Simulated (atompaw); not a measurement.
## Building the PAW (atompaw) potential for Br (Z = 35) (PBE, scalar-relativistic).

- Element: Br (Z = 35)
- Generator: atompaw 4.2.0.5
- Type: PAW
- Functional: PBE
- Relativity: scalar-relativistic
- Frozen core: [Ar]
- Valence charge: 17
- Reference configuration: 3d10 4s2 4p5
- Partial waves: 4s (bound): rc 1.15 bohr; 4s channel at -0.8 Ry: rc 1.75 bohr; 4p (bound): rc 1.75 bohr; 4p channel at 0.7 Ry: rc 1.75 bohr; 3d (bound): rc 0.90 bohr; 3d channel at -3 Ry: rc 0.90 bohr
- Local potential: troulliermartins scheme with l = 3 at 0 Ry, radius 1.20 bohr
- Core correction: smooth core density matched at 1.25 bohr
- Augmentation charge: besselshape compensation charge, radius 1.40 bohr; PAW radius 1.75 bohr; waves and projectors: custom polynom2 7 10 vanderbiltortho

Task: Does the generator finish with these settings?

Result: No. atompaw 4.2.0.5 stopped with "atompaw: The overlap operator has at least one negative eigenvalue!": the overlap operator built from these waves and projectors is not positive definite.

Run time: the atompaw run behind this lasted 3.2 s of wall time on one thread (processor not recorded).
